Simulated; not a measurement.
Compare A (`C=C(C)CC(C)(C)C`) with its isomer B (`C[C@@H]1CCC[C@@H](C)C1`).

Program: an electronic-structure code. Geometries: PBE0-D4/def2-TZVP. ΔE: electronic, gas phase. CBS: MP2 limit from def2 TZ/QZ plus the TZ coupled-cluster correction, frozen cores. Functionals use def2-TZVPP. Each species was taken in one conformer, which may not be the lowest.

Problem. Which is lower in electronic energy at CCSD(T)/CBS, and by how much? (An estimate is asked.)

Solution. The calculation gave: B, by 17.9 kcal/mol.

Problem. Give E(B) − E(A) in kcal/mol with r2SCAN-D4, PBE-D4, PBE0-D4, B2PLYP, ωB97M-V, MP2/def2-TZVPP, BLYP-D4. (Best estimate.)

Solution. Computed: r2SCAN-D4 -18.2, PBE-D4 -18.3, PBE0-D4 -21.5, B2PLYP -16.6, ωB97M-V -18.8, MP2/def2-TZVPP -19.2, BLYP-D4 -12.7. None reverses the order clearly.

Largest T1 diagnostic: 0.009.

At CCSD(T), def2-SVP lies −2.1 kcal/mol from the extrapolated value and def2-TZVPP −0.0 kcal/mol. From r2SCAN to r2SCAN0 (25 % exact exchange), in def2-TZVPP and without D4, E(B) − E(A) moves by −2.6 kcal/mol.

Wall-clock times of runs on species here (24 atoms): CCSD(T)/def2-SVP single point (2 runs), 3.1 to 8 s each; CCSD(T)/def2-TZVPP single point (2 runs), 26 to 61 s each. They ran on one NVIDIA H100 GPU, with 4 threads of AMD EPYC 7R13. The hosts and some GPUs were shared, and the program was a development build.
